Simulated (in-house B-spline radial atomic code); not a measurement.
# Removing one electron from the radon ion Rn⁴⁺

Closed shell [Xe] 4f14 5d10 6s2 (6p1/2)2. Computed with an all-electron radial atomic-structure program (B-spline basis): Koopmans values of Dirac-Hartree-Fock plus a diagonal self-energy, in second order or with its direct term screened (direct RPA, with the hole-particle interaction, or full time-dependent Hartree-Fock), linearised in energy; no-pair Dirac-Coulomb Hamiltonian, finite nucleus. Shifts add to the Koopmans value (the ΔSCF shift is orbital relaxation alone); the final value takes TDHF screening with Breit and QED.

The shells are closed in jj coupling only; the real ground state mixes other jj configurations.

Command:
```bash
python run_mb.py task.json out
```
Settings (nuclear radius in fm, box in bohr, cutoff in hartree; a minus after a letter marks j = l - 1/2):
```
basis_form          2
Z                   86
core_configuration  [Xe] 4f14 5d10 6s2 6p-2
rms_radius          5.6915
mass_number         222
speed_of_light      137.036
box_radius          12.128
lmax                7
intervals           62
virtual_cutoff      29584.0
```

Run time, properties included: 3.4 min on 1 thread of Arm Neoverse N1, with other jobs on the host.

Energies in eV:

```tsv
subshell	Koopmans	ΔSCF shift	second order	direct RPA	hole-particle	TDHF	Breit + QED	final
6p1/2	52.50	-0.315	?	?	?	?	?	?
```

Question: What does the self-energy do to 6p1/2?

Answer: It shifts the removal energy by 0.966 eV in second order, 0.837 with direct RPA, 0.869 with the hole-particle term and 0.925 with TDHF screening (quasi-particle weight 0.972); Breit and QED add -0.079 eV. The final value is 53.34 eV, against 52.9 ± 1.9 eV (NIST, tabulated theory).
